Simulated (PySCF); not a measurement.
The PySCF input:
```python
from pyscf import gto, scf, dft

mol = gto.Mole()
mol.atom = '''
    Cl   -0.00000000   -0.00000000   -1.22009331
    Cl    0.00000000    0.00000000    1.22009331
'''
mol.basis = 'def2-svpd'
mol.spin = 2
mol.verbose = 5
mol.build()

mf = dft.UKS(mol)
mf.xc = 'b3lyp'
mf = mf.density_fit(auxbasis='def2-universal-jkfit')
mf.kernel()
```

### Question
Estimate the dipole moment that DF-B3LYP/def2-SVPD run with PySCF returns for this input.

### Answer
0.00 D

### Question
What HOMO energy does DF-B3LYP/def2-SVPD give?

### Answer
-8.42 eV

### Question
What is the computed number of basis functions (DF-B3LYP/def2-SVPD)?

### Answer
54

### Question
What is the computed <S^2> (DF-B3LYP/def2-SVPD)?

### Answer
2.006

### Question
Predict the Mulliken (on the basis functions themselves) charges in atom order from DF-B3LYP/def2-SVPD.

### Answer
Cl1 0.00, Cl2 0.00

### Question
Give the nuclear repulsion energy at the level DF-B3LYP/def2-SVPD.

### Answer
62.6723 Eh

These values belong to triplet Cl2 at a stretched bond, an excited state: the molecule's ground state is a singlet. The SCF solution isn't shown to be the lowest triplet.
